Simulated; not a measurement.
Isolated molecules relaxed with PBE0-D4/def2-TZVP; ΔE leaves out vibrations. CBS: MP2 limit from def2 TZ/QZ plus the TZ coupled-cluster correction, frozen cores. This one scheme is used for every species. DFT in def2-TZVPP. B3LYP here is the variant with VWN-RPA as its local correlation; programs differ in this. Elements past krypton have def2 core potentials. For In outer-core shells are correlated without core-valence functions, which leaves a few kJ/mol of doubt a bond. One conformer a species, not always the lowest. Close contacts that the SMILES don't draw, and that count in the energies: F···In 2.52 Å in `[F][In]([F])[O]CC(F)(F)F`.

Reaction (ligand exchange at the In–O bond): `[F][In]([F])[O]CC(F)(F)F` + NH₃ → `[NH2][In]([F])[F]` + `OCC(F)(F)F`

```csv
level,ΔE (kcal/mol),difference from CCSD(T)/CBS
revPBE-D4,2.6,-1.6
r2SCAN0-D4,3.2,-1.0
B2PLYP,2.2,-2.0
revPBE,0.7,-3.5
B3LYP,1.2,-3.0
RPA@PBE/def2-TZVPP,3.4,-0.8
HF/def2-TZVPP,2.1,-2.1
CCSD(T)/def2-TZVPP,3.3,-0.9
HF/CBS(def2),2.7,-1.5
CCSD/CBS(def2),3.7,-0.5
CCSD(T)/CBS,4.2,0
```

Largest T1 diagnostic among the species: 0.016.

The D4 term adds +1.7 kcal/mol with B3LYP and +1.0 kcal/mol with PBE0; it sums over pairs of atoms, weighted by their polarisabilities, and B3LYP, whose exchange is more repulsive, gets the larger term. From r2SCAN to r2SCAN0 (25 % exact exchange), in def2-TZVPP and without D4, ΔE moves by −1.1 kcal/mol.

CCSD(T)/CBS has its own doubt, a few kJ/mol and more with outer-core shells, so smaller differences from it don't rank the levels.

Wall times of runs on species here (4 to 11 atoms): revPBE-D4/def2-TZVPP single point (4 runs), 0.56 to 2.6 s each on 2 to 4 threads, plus one NVIDIA H100 GPU for one of the runs; PBE0-D4/def2-TZVP vibrational analysis (4 runs), 7.5 s to 2 min each on 2 to 4 threads, plus one NVIDIA H100 GPU for one of the runs. They ran on AMD EPYC 7R13 or AMD EPYC 9R45 (where recorded). Some hosts and some GPUs were shared, and the program was a development build.
